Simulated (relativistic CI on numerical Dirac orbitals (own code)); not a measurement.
Pu IV: sensitivity of the levels to the model

Base calculation: Dirac-Coulomb-Breit CI, separate exchange-only KLI orbitals for each configuration, QED by a radiative potential, valence Slater integrals scaled by 0.85, P86 correlation energy added to each configuration.

CI space (outside the closed core [Rn]): 5f⁵, 5f⁴6d, 5f⁴7s, 5f⁴7p, 5f⁴5g, 5f⁴8s, 5f⁴7d, 5f⁴6f, 5f³7s7p, 5f⁴9s, 5f³7s², 5f²6d7s², 5f²7s²7p, 5f²5g7s², 5f²7s²8s, 5f²7s²7d. Double excitations out of closed p, d and f shells are left out; levels of such configurations are missing from the list, as are those of other unlisted configurations, and high levels can miss mixing partners.

Variants: (1) Slater integrals left unscaled; (2) self-excluded LDA correlation estimate; (3) non-relativistic limit; (4) only the first 3 configurations. Shifts of the energy above 5f⁵ ⁶H°5/2, in cm⁻¹, for the lowest level and the first level of each name with at least 55 % of one term (blank where a level changes its place among those of its configuration and J or its character, or is not in the variant):

| Level | Base | Δ(1) | Δ(2) | Δ(3) | Δ(4) |
| --- | --- | --- | --- | --- | --- |
| 5f⁵ ⁶H°5/2 | 0.0 | 0.0 | 0.0 | 0.0 | 0.0 |
| 5f⁵ ⁶H°7/2 | 2862.1 | -221.0 | +0.9 | -2862.1 | +71.2 |
| 5f⁵ ⁶H°9/2 | 5606.5 | -291.6 | +1.5 | -5606.5 | +121.5 |
| 5f⁵ ⁶F°3/2 | 7279.4 | +583.7 | +0.1 | -2952.3 | -3.2 |
| 5f⁵ ⁶F°5/2 | 7410.3 | +823.6 | -0.3 | -3083.2 | -28.8 |
| 5f⁵ ⁶F°1/2 | 7475.1 | +421.6 | +0.3 | -3148.1 | +13.7 |
| 5f⁵ ⁶H°11/2 | 8091.8 | -221.9 | +1.8 | -8091.7 | +146.4 |
| 5f⁵ ⁶F°7/2 | 9956.1 | +576.3 | +0.7 | -5629.1 | +47.6 |
| 5f⁵ ⁶H°13/2 | 10295.5 | -41.1 | +1.9 | -10295.5 | +146.4 |
| 5f⁵ ⁶H°15/2 | 11953.9 | +367.0 | +1.1 | -11953.9 | +74.5 |
| 5f⁵ ⁶F°9/2 | 12692.9 | +536.8 | +1.3 | -8365.9 | +93.5 |
| 5f⁵ ⁶F°11/2 | 15334.9 | +623.9 | +1.6 | -11007.9 | +112.4 |
| 5f⁵ ⁴F°3/2 | 16313.9 | +1645.4 | +0.3 | -898.7 | +24.2 |
| 5f⁵ ⁴I°9/2 | 17924.5 | +2115.2 | -0.8 | -2656.2 | -72.3 |

For a near-neutral ion this model can misplace configurations by up to about 10,000 cm⁻¹ (more where the count of f electrons changes) and terms by 10 to 25 % of their spread. Rates follow the energies as ν³ (E1, M1) or ν⁵ (E2), so they and the lifetimes can be off by large factors. The fine structure of a lone outer electron comes out too small, for d and f at times inverted, and misplaced configurations move strength between like terms.

Ionisation energy from the two ground configurations alone: base 34.37 eV; Slater integrals left unscaled 34.45 eV; self-excluded LDA correlation estimate 34.61 eV. The NIST ASD value (semi-empirical) is 35 eV.

LS names give the leading component of a level, which can be under half, so a name can repeat, a term be missing and a line seem to break the LS rules.

Run times: 5 timed runs behind this needed 1.2 to 8.7 s of wall time each (median 8.7 s), on one thread of Arm Neoverse V1. The hosts were shared with other jobs, which can slow a run.
